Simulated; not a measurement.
Born–Oppenheimer molecular dynamics of C2H4BClSi (9 atoms, charge 0, multiplicity 1). It starts from a relaxed structure.

Computed with UKS revPBE/STO-3G.

```json
{"ensemble": "NVE (velocity Verlet)", "time step": "0.25 fs", "steps asked": "300", "starting velocities drawn for": "2000 K", "seed": "838345"}
```

Frames 5 fs apart, positions in Å, forces in eV/Å.

Velocities at 5 fs (Å/ps):

```
B -8.90 4.40 1.87
C 2.42 9.76 17.33
C -18.11 9.56 -13.04
Cl 5.76 -5.81 -1.17
Si 2.52 -5.06 0.13
H -20.15 0.66 -1.12
H 25.28 41.93 -46.80
H 10.09 25.68 38.84
H -5.58 -0.09 -24.76
```

```xyz
9
Properties=species:S:1:pos:R:3:forces:R:3 time_fs=5 energy_less_start_eV=0.551 T=1392
B -0.328 1.758 -0.414 1.65 1.03 0.67
C 0.022 0.307 -0.099 -0.93 -0.12 -1.92
C 0.445 -0.849 -0.729 0.89 -0.61 0.81
Cl 1.675 -1.375 -2.024 -0.95 0.51 0.54
Si -0.167 -1.246 0.959 0.00 -0.27 1.72
H -0.107 2.529 0.458 -0.43 0.01 0.31
H -0.529 2.336 -1.443 -0.42 -0.99 -0.03
H -1.550 -1.736 1.309 0.86 0.26 -0.67
H 0.710 -1.409 2.216 -0.67 0.18 -1.43
9
Properties=species:S:1:pos:R:3:forces:R:3 time_fs=10 energy_less_start_eV=1.063 T=827
B -0.355 1.797 -0.410 1.73 1.11 0.17
C 0.025 0.351 -0.037 -0.76 -0.93 -3.20
C 0.364 -0.806 -0.782 1.29 -0.25 1.88
Cl 1.700 -1.402 -2.027 -1.58 0.82 0.86
Si -0.155 -1.270 0.962 -0.58 1.24 -2.25
H -0.266 2.556 0.501 -0.54 0.12 -0.04
H -0.436 2.347 -1.528 -0.32 -1.39 1.25
H -1.460 -1.603 1.428 -0.97 -0.44 -0.28
H 0.695 -1.404 2.039 1.74 -0.27 1.62
9
Properties=species:S:1:pos:R:3:forces:R:3 time_fs=15 energy_less_start_eV=1.031 T=861
B -0.345 1.853 -0.388 0.79 -1.35 2.96
C 0.013 0.379 -0.035 -0.33 -0.56 -2.44
C 0.310 -0.769 -0.799 1.73 -0.50 1.70
Cl 1.714 -1.423 -2.025 -1.88 1.02 0.97
Si -0.146 -1.286 0.954 0.72 0.99 0.56
H -0.536 2.606 0.524 0.00 0.00 -0.60
H -0.423 2.104 -1.490 -0.34 0.61 -1.56
H -1.512 -1.551 1.461 0.37 -0.24 -0.44
H 0.926 -1.440 2.048 -1.07 0.03 -1.14
9
Properties=species:S:1:pos:R:3:forces:R:3 time_fs=20 energy_less_start_eV=1.228 T=644
B -0.319 1.883 -0.323 -1.18 -1.26 -2.64
C -0.006 0.396 -0.080 0.11 0.09 -0.28
C 0.290 -0.744 -0.784 2.05 -1.43 0.50
Cl 1.716 -1.438 -2.017 -1.85 1.10 0.99
Si -0.132 -1.293 0.946 -0.24 1.28 -0.65
H -0.810 2.663 0.435 0.72 -0.08 -0.07
H -0.469 1.969 -1.604 0.33 0.65 2.40
H -1.514 -1.565 1.402 0.50 -0.24 -0.19
H 0.990 -1.478 1.887 -0.44 -0.11 -0.06
9
Properties=species:S:1:pos:R:3:forces:R:3 time_fs=25 energy_less_start_eV=1.368 T=489
B -0.317 1.886 -0.296 -1.25 -1.06 1.69
C -0.022 0.413 -0.132 0.39 -0.37 1.12
C 0.311 -0.746 -0.759 1.97 -1.42 -0.67
Cl 1.705 -1.445 -2.001 -1.65 1.07 0.93
Si -0.121 -1.288 0.932 -0.31 1.83 -1.81
H -0.914 2.696 0.336 0.97 -0.24 0.72
H -0.463 1.993 -1.377 -0.10 1.10 -3.40
H -1.442 -1.646 1.307 -0.82 -0.53 0.31
H 1.002 -1.556 1.739 0.80 -0.38 1.11
9
Properties=species:S:1:pos:R:3:forces:R:3 time_fs=30 energy_less_start_eV=1.045 T=846
B -0.343 1.869 -0.272 -0.92 1.00 -4.07
C -0.031 0.419 -0.165 0.58 -2.06 0.82
C 0.371 -0.774 -0.746 1.28 0.03 -0.90
Cl 1.683 -1.445 -1.980 -1.17 0.93 0.58
Si -0.112 -1.269 0.906 0.17 -0.03 1.44
H -0.815 2.695 0.411 0.44 -0.15 1.01
H -0.437 2.215 -1.517 0.29 -0.55 2.22
H -1.473 -1.823 1.256 1.00 0.27 -0.31
H 1.106 -1.691 1.782 -1.69 0.55 -0.78
9
Properties=species:S:1:pos:R:3:forces:R:3 time_fs=35 energy_less_start_eV=0.538 T=1406
B -0.386 1.871 -0.310 0.59 0.25 2.12
C -0.029 0.389 -0.181 0.19 -1.55 -0.05
C 0.455 -0.802 -0.749 -0.02 0.98 0.18
Cl 1.653 -1.439 -1.955 -0.19 0.49 -0.43
Si -0.103 -1.249 0.889 -1.26 0.81 -0.50
H -0.603 2.621 0.662 0.20 -1.26 -1.13
H -0.365 2.364 -1.347 -0.29 0.39 -1.17
H -1.340 -1.960 1.148 -0.32 0.01 -0.20
H 0.921 -1.728 1.721 1.09 -0.12 1.19
9
Properties=species:S:1:pos:R:3:forces:R:3 time_fs=40 energy_less_start_eV=0.783 T=1136
B -0.417 1.873 -0.323 2.40 -1.62 -0.59
C -0.024 0.331 -0.200 -0.74 1.03 -1.09
C 0.539 -0.812 -0.747 -1.21 0.77 1.70
Cl 1.623 -1.429 -1.933 1.31 -0.23 -2.07
Si -0.101 -1.224 0.870 0.23 -0.91 1.07
H -0.358 2.326 0.743 -0.69 0.92 0.60
H -0.351 2.573 -1.326 -0.62 -0.91 0.77
H -1.259 -2.091 0.986 -0.46 0.19 -0.23
H 0.879 -1.749 1.855 -0.22 0.78 -0.16
9
Properties=species:S:1:pos:R:3:forces:R:3 time_fs=45 energy_less_start_eV=0.988 T=908
B -0.399 1.842 -0.325 1.95 -1.11 1.35
C -0.034 0.291 -0.238 -1.14 2.45 -0.95
C 0.600 -0.808 -0.714 -1.14 0.17 1.52
Cl 1.601 -1.421 -1.925 2.13 -0.67 -2.91
Si -0.100 -1.206 0.860 -0.55 -2.21 2.08
H -0.261 2.179 0.845 -0.72 0.74 -1.10
H -0.464 2.635 -1.258 -0.34 -1.05 0.73
H -1.265 -2.163 0.780 0.62 0.94 0.15
H 0.835 -1.622 1.991 -0.81 0.74 -0.87
9
Properties=species:S:1:pos:R:3:forces:R:3 time_fs=50 energy_less_start_eV=0.715 T=1210
B -0.340 1.779 -0.300 -0.26 -0.42 0.83
C -0.063 0.295 -0.293 0.09 0.28 0.21
C 0.640 -0.799 -0.654 -0.34 0.36 -0.41
Cl 1.592 -1.417 -1.935 1.80 -0.44 -2.11
Si -0.104 -1.203 0.864 -1.21 0.47 -0.07
H -0.312 2.214 0.782 0.20 0.55 0.57
H -0.682 2.531 -1.109 -0.11 0.11 -1.07
H -1.192 -2.069 0.609 -1.09 -0.62 0.43
H 0.664 -1.344 2.014 0.92 -0.29 1.62
9
Properties=species:S:1:pos:R:3:forces:R:3 time_fs=55 energy_less_start_eV=1.087 T=799
B -0.289 1.718 -0.256 -3.28 4.60 -1.07
C -0.090 0.303 -0.345 1.50 -2.52 1.29
C 0.673 -0.783 -0.601 0.23 0.05 -1.98
Cl 1.596 -1.417 -1.960 1.21 0.01 -0.89
Si -0.117 -1.200 0.873 -1.08 -0.22 2.61
H -0.323 2.357 0.771 0.88 -0.62 -0.28
H -0.880 2.404 -1.140 1.15 -1.17 0.88
H -1.291 -2.049 0.548 0.24 0.32 0.88
H 0.597 -1.111 2.240 -0.85 -0.45 -1.44
9
Properties=species:S:1:pos:R:3:forces:R:3 time_fs=60 energy_less_start_eV=0.880 T=1028
B -0.298 1.734 -0.228 -0.69 -0.43 0.41
C -0.090 0.272 -0.371 1.15 0.36 2.26
C 0.710 -0.769 -0.584 0.25 -1.53 -1.45
Cl 1.609 -1.416 -1.991 0.89 0.16 -0.28
Si -0.140 -1.197 0.900 -1.34 -0.16 0.04
H -0.147 2.396 0.742 0.58 -0.18 -0.08
H -0.910 2.106 -1.087 -1.29 1.75 -1.62
H -1.373 -1.984 0.678 0.30 0.31 0.54
H 0.392 -0.978 2.233 0.16 -0.27 0.16
```

Of the whole run (75 fs, mean temperature of the second half 1067 K): The conserved energy stayed within 0.15 meV per atom of its start (net change 0.099 meV per atom), so the integration is sound. Over the second half the temperature averaged 0.53 of the 2000 K drawn at the start: a run that starts near a minimum puts about half its kinetic energy into the potential. A run of 0.075 ps of so small a system gives no equilibrium averages. Limits of this set-up: minimal basis.

Run time: 5.6 min on 1 thread of AMD EPYC 9R45 96-Core Processor (Zen 5), on a shared host, peak memory 0.13 GiB.
